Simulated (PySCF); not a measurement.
Compound: Rh(C5H4Cl)(CO)2, C7H4ClO2Rh (singlet state).
Bonds: Rh1–C2, Rh1–C4, Rh1–C5, Rh1–C6, Rh1–C7, Rh1–C12, Rh1–C14, C2–Cl3, C2–C4, C2–C7, C4–C5, C5–C6, C6–C7, C12–O13, C14–O15. Hydrogens: H8 on C4; H9 on C5; H10 on C6; H11 on C7.

Computed with PySCF 2.14.0, PBE0-D3(BJ)/def2-SVP geometry optimisation, gas phase, def2 core potentials past Kr.

**Question.** How far are the bound atoms from Rh1?

**Answer.** 7 atoms: C12 1.849 Å, C14 1.853 Å, C2 2.240 Å, C6 2.257 Å, C5 2.267 Å, C7 2.306 Å, C4 2.308 Å. The nearest atom not counted as bound is H10, at 2.99 Å (others tie with it).

**Question.** List the angles at Rh1, the widest 15.

**Answer.** 
```tsv
angle	degrees	distance of the outer atoms (Å)
C2–Rh1–C12	167.0	4.06
C6–Rh1–C14	155.6	4.02
C5–Rh1–C14	152.9	4.01
C4–Rh1–C12	136.6	3.87
C7–Rh1–C12	134.1	3.83
C7–Rh1–C14	120.1	3.61
C4–Rh1–C14	118.1	3.58
C5–Rh1–C12	107.9	3.34
C6–Rh1–C12	106.7	3.30
C2–Rh1–C14	103.0	3.21
C12–Rh1–C14	89.9	2.62
C4–Rh1–C7	61.2	2.35
C5–Rh1–C7	61.0	2.32
C4–Rh1–C6	61.0	2.32
C2–Rh1–C6	60.7	2.27
```

**Question.** Describe the arrangement about Rh1 in numbers.

**Answer.** Angles from 35.9° to 167.0°. Some of the bound atoms are bonded to each other. The Rh–C distances aren't all alike: 1.849 to 2.308 Å.

**Question.** What are the other bond lengths?

**Answer.** C2–Cl3 1.720 Å; C2–C4, C2–C7 1.433 Å; C4–C5, C6–C7 1.411 Å; C5–C6 1.444 Å; C12–O13, C14–O15 1.145 Å. (A selection.)

**Question.** Give some angles away from the centre.

**Answer.** Rh1–C2–Cl3 125.7°, Rh1–C2–C4 74.2°, Cl3–C2–C4 124.6°, C4–C2–C7 110.1°, Rh1–C4–C2 69.1°, Rh1–C4–C5 70.5°, C2–C4–C5 106.2°, Rh1–C5–C4 73.7°, Rh1–C5–C6 71.0°, C4–C5–C6 108.6°.

**Question.** What are the rotational constants (commonest isotopes, rigid rotor)?

**Answer.** A = 1246, B = 688.8, C = 495.0 MHz: an asymmetric top.

Point group: near Cs, missed by 0.15 Å at most; the miss may be what the optimiser left on a soft mode. Charge 0, singlet. Not checked by PBE0-D3(BJ)/def2-SVP frequencies.

The PBE0-D3(BJ)/def2-SVP geometry optimisation behind this (15 atoms in its input) took 5.6 min of wall time on one thread of Intel Xeon Platinum 8488C, with a peak memory of 0.94 GiB. The host was shared with other jobs, which can slow a run.
